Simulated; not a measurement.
Program: an electronic-structure code.

The input (input.yaml):

```yaml
crystal:
  periodic: [false, false, false]
  atoms:
    - { symbol: Si, position_ang: [-0.106637, -0.021194, 0.013601] }
    - { symbol: S, position_ang: [1.418323, 1.461485, 0.229803] }
    - { symbol: O, position_ang: [0.193246, -1.406727, 0.859989] }
    - { symbol: H, position_ang: [0.493718, -1.270885, 1.766128] }
    - { symbol: O, position_ang: [-1.438882, 0.801126, 0.5505] }
    - { symbol: O, position_ang: [-0.258912, -0.589505, -1.528594] }
    - { symbol: H, position_ang: [2.362209, 0.662335, -0.317096] }
    - { symbol: H, position_ang: [-2.245839, 0.275936, 0.622537] }
    - { symbol: H, position_ang: [-0.417328, 0.08743, -2.196869] }
basis:
  gaussian: { orbitals: def2-SVP }
hamiltonian:
  xc: r2scan
neb:
  order_check: false
  images: 1
  f_tol: 0.03
  max_iterations: 8
  climbing: true
  final_atoms:
    - { symbol: Si, position_ang: [-0.52205638, -0.47927119, -0.09036591] }
    - { symbol: S, position_ang: [1.50275238, 0.92515033, 0.8355347] }
    - { symbol: O, position_ang: [-0.25656002, -1.66456752, 0.85015594] }
    - { symbol: H, position_ang: [1.62828888, -0.21252946, 1.56249579] }
    - { symbol: O, position_ang: [-1.75974495, 0.61066932, 0.03139441] }
    - { symbol: O, position_ang: [-0.02671765, -0.3715485, -1.65879678] }
    - { symbol: H, position_ang: [2.26223926, 0.43814883, -0.17221654] }
    - { symbol: H, position_ang: [-2.27848009, 0.51853005, 0.84066215] }
    - { symbol: H, position_ang: [-0.54982343, 0.23541914, -2.19886476] }
  initial_path: idpp
  optimiser: cg
```

Launched with:

```bash
$ dft run input.yaml --threads 2 --pin off --max-ram 3072MiB --backend cpu --events-out ev --progress --plain --runs-dir out
```

Problem. Does this input run?

Solution. The program refused the input.

```
Error: YAML parse error: error: line 34 column 14: unknown variant `cg`, expected one of quadratic_models, fire, lbfgs
  --> <input>:34:14
   |
32 |     - { symbol: H, position_ang: [-0.54982343, 0.23541914, -2.19886476] }
33 |   initial_path: idpp
34 |   optimiser: cg
   |              ^ unknown variant `cg`, expected one of quadratic_models, fire, lbfgs
```

Time and hardware: the r2SCAN/def2-SVP path search behind this (9 atoms in its input) lasted 0.03 s of wall time on 2 threads of Intel Xeon Platinum 8488C (Sapphire Rapids). The host was shared, and the program was a development build.
